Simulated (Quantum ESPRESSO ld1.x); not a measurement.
The run below uses ld1.x (Quantum ESPRESSO 7.5).

```
 &input
    atom='U',
    iswitch=1,
    rel=1,
    lsd=1,
    dft='PZ',
    config='[Ar] 3d2 4s0 4p0',
    verbosity='high',
    prefix='ld1',
    max_out_wfc=37,
    file_charge='ld1.rho',
 /
```

It prints:

```
     Program LD1 v.7.5 starts

     --------------------------- All-electron run ----------------------------

     scalar relativistic calculation

     atomic number is 92.00
     dft =PZ   lsd =1 sic =0 latt =0  beta=0.20 tr2=1.0E-14
     Exchange-correlation= PZ
                           (   1   1   0   0   0   0   0)
     mesh =2141 r(mesh) =  99.30654 a.u. xmin = -8.00 dx = 0.00800
     1 Ry =  13.60569312 eV, c = 137.03599908

     n l     nl                  e(Ry)          e(Ha)          e(eV)
     1 0     1S 1( 1.00)   -8963.794068224   -4481.897034112-121958.6313100
     2 0     2S 1( 1.00)   -2020.317817416   -1010.158908708 -27487.8242347
     2 1     2P 1( 3.00)   -1751.245150171    -875.622575085 -23826.9040964
     3 0     3S 1( 1.00)    -781.035506703    -390.517753352 -10626.5294224
     3 1     3P 1( 3.00)    -704.188948566    -352.094474283  -9580.9787348
     3 2     3D 1( 2.00)    -648.590500591    -324.295250296  -8824.5233135
     4 0     4S 1( 0.00)    -405.741695525    -202.870847762  -5520.3969965
     4 1     4P 1( 0.00)    -375.281594025    -187.640797012  -5105.9662030
     1 0     1S 2( 1.00)   -8963.761927846   -4481.880963923-121958.1940178
     2 0     2S 2( 1.00)   -2019.295626824   -1009.647813412 -27473.9166232
     2 1     2P 2( 3.00)   -1750.357494172    -875.178747086 -23814.8269212
     3 0     3S 2( 1.00)    -779.777192389    -389.888596194 -10609.4091840
     3 1     3P 2( 3.00)    -702.965705061    -351.482852531  -9564.3356591
     3 2     3D 2( 0.00)    -647.068873120    -323.534436560  -8803.8205171
     4 0     4S 2( 0.00)    -405.281939028    -202.640969514  -5514.1416907
     4 1     4P 2( 0.00)    -374.843857810    -187.421928905  -5100.0104984

     final scf error:  9.7E-15 reached in  21 iterations

     Etot =  -43886.005426 Ry,  -21943.002713 Ha, -597099.522217 eV
     Total magnetization:    2.00 Bohr mag.

     Ekin =   53517.210857 Ry,   26758.605429 Ha,  728138.747722 eV
     Encl = -101419.711310 Ry,  -50709.855655 Ha,-1379885.468709 eV
     Eh   =    4491.413177 Ry,    2245.706588 Ha,   61108.789373 eV
     Exc  =    -474.918150 Ry,    -237.459075 Ha,   -6461.590602 eV

     normalization and overlap integrals

     s(1S/1S) =  1.000000  <r> =   0.0136  <r2> =    0.0003  r(max) =   0.0081
     s(1S/2S) = -0.054461
     s(1S/3S) = -0.025010
     s(1S/4S) = -0.014915
     s(2S/2S) =  1.000000  <r> =   0.0570  <r2> =    0.0039  r(max) =   0.0481
     s(2S/3S) = -0.016544
     s(2S/4S) = -0.009266
     s(2P/2P) =  1.000000  <r> =   0.0530  <r2> =    0.0034  r(max) =   0.0410
     s(2P/3P) = -0.012567
     s(2P/4P) = -0.006852
     s(3S/3S) =  1.000000  <r> =   0.1407  <r2> =    0.0226  r(max) =   0.1329
     s(3S/4S) = -0.007277
     s(3P/3P) =  1.000000  <r> =   0.1426  <r2> =    0.0235  r(max) =   0.1340
     s(3P/4P) = -0.006241
     s(3D/3D) =  1.000000  <r> =   0.1274  <r2> =    0.0187  r(max) =   0.1071
     s(4S/4S) =  1.000000  <r> =   0.2675  <r2> =    0.0807  r(max) =   0.2688
     s(4P/4P) =  1.000000  <r> =   0.2756  <r2> =    0.0862  r(max) =   0.2775
     s(1S/1S) =  1.000000  <r> =   0.0136  <r2> =    0.0003  r(max) =   0.0081
     s(1S/2S) = -0.054481
     s(1S/3S) = -0.024980
     s(1S/4S) = -0.014898
     s(2S/2S) =  1.000000  <r> =   0.0569  <r2> =    0.0039  r(max) =   0.0481
     s(2S/3S) = -0.016534
     s(2S/4S) = -0.009263
     s(2P/2P) =  1.000000  <r> =   0.0530  <r2> =    0.0034  r(max) =   0.0410
     s(2P/3P) = -0.012557
     s(2P/4P) = -0.006850
     s(3S/3S) =  1.000000  <r> =   0.1408  <r2> =    0.0227  r(max) =   0.1329
     s(3S/4S) = -0.007262
     s(3P/3P) =  1.000000  <r> =   0.1427  <r2> =    0.0236  r(max) =   0.1340
     s(3P/4P) = -0.006227
     s(3D/3D) =  1.000000  <r> =   0.1276  <r2> =    0.0188  r(max) =   0.1080
     s(4S/4S) =  1.000000  <r> =   0.2677  <r2> =    0.0808  r(max) =   0.2688
     s(4P/4P) =  1.000000  <r> =   0.2759  <r2> =    0.0864  r(max) =   0.2775

     ------------------------ End of All-electron run ------------------------
```

Run on one thread of a shared host, so times are rough (Intel(R) Xeon(R) Processor @ 2.60GHz): 0.64 s of CPU time, 0.69 s wall, 21 iterations on 2141 mesh points.
